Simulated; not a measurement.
Values are calculated unless marked as measured or tabulated.
Bi VI, configuration [Xe] 4f13 5d10 6s1 (not the ground configuration).

Level of theory: scalar-relativistic Kohn-Sham, PBEsol, spin-polarised, spherical densities, finite nucleus; open shells are filled with parallel spins first (spin-orbit coupling, left out, can overturn this in heavy ions); Fermi nuclear charge, rms radius 5.5211 fm (a radial shooting solver on a logarithmic mesh with Libxc functionals).

Energy parts (hartree):
| part | energy |
|---|---|
| total | -21507.4799 |
| kinetic | 24375.9985 |
| electron-nucleus | -53544.2325 |
| Hartree | 8046.7046 |
| exchange-correlation | -385.9505 |

Orbitals (lengths in bohr, moments of r in powers of bohr):
1s up: occ. 1; eigenvalue (hartree) -3331.808; <r^2> 0.0003465
1s down: occ. 1; eigenvalue (hartree) -3331.806; <r^2> 0.0003465
2s up: occ. 1; eigenvalue (hartree) -601.0641; <r^2> 0.005248
2s down: occ. 1; eigenvalue (hartree) -601.0617; <r^2> 0.005248
2p up: occ. 3; eigenvalue (hartree) -514.8687; <r^2> 0.004487
2p down: occ. 3; eigenvalue (hartree) -514.8665; <r^2> 0.004487
3s up: occ. 1; eigenvalue (hartree) -147.3523; <r^2> 0.03373
3s down: occ. 1; eigenvalue (hartree) -147.3181; <r^2> 0.03372
3p up: occ. 3; eigenvalue (hartree) -122.7129; <r^2> 0.03503
3p down: occ. 3; eigenvalue (hartree) -122.6780; <r^2> 0.03502
3d up: occ. 5; eigenvalue (hartree) -97.88438; <r^2> 0.02903
3d down: occ. 5; eigenvalue (hartree) -97.85717; <r^2> 0.02902
4s up: occ. 1; eigenvalue (hartree) -35.96196; <r^2> 0.1597
4s down: occ. 1; eigenvalue (hartree) -35.90809; <r^2> 0.1598
4p up: occ. 3; eigenvalue (hartree) -27.85409; <r^2> 0.1828
4p down: occ. 3; eigenvalue (hartree) -27.80255; <r^2> 0.1829
4d up: occ. 5; eigenvalue (hartree) -18.57998; <r^2> 0.2033
4d down: occ. 5; eigenvalue (hartree) -18.52963; <r^2> 0.2035
4f up: occ. 7; eigenvalue (hartree) -8.38680; <r^2> 0.2235
4f down: occ. 6; eigenvalue (hartree) -8.33425; <r^2> 0.2241
5s up: occ. 1; eigenvalue (hartree) -8.18652; <r^2> 0.7508
5s down: occ. 1; eigenvalue (hartree) -8.16677; <r^2> 0.7515
5p up: occ. 3; eigenvalue (hartree) -5.84775; <r^2> 0.9680
5p down: occ. 3; eigenvalue (hartree) -5.83085; <r^2> 0.9669
5d up: occ. 5; eigenvalue (hartree) -3.20066; <r^2> 1.521
5d down: occ. 5; eigenvalue (hartree) -3.17900; <r^2> 1.508
6s up: occ. 1; eigenvalue (hartree) -2.40789; <r^2> 3.786
6s down: occ. 0; eigenvalue (hartree) -2.35925; <r^2> 3.790

The highest occupied level is 6s up at -65.522 eV. The spin density at the nucleus is 490.3 e/bohr^3 (1s 1.5, 2s -1.1, 3s -13.2, 4s 6.3, 5s 7.9, 6s 489.0).

Cost: the calculation behind this took 0.33 s on one thread (processor not recorded).
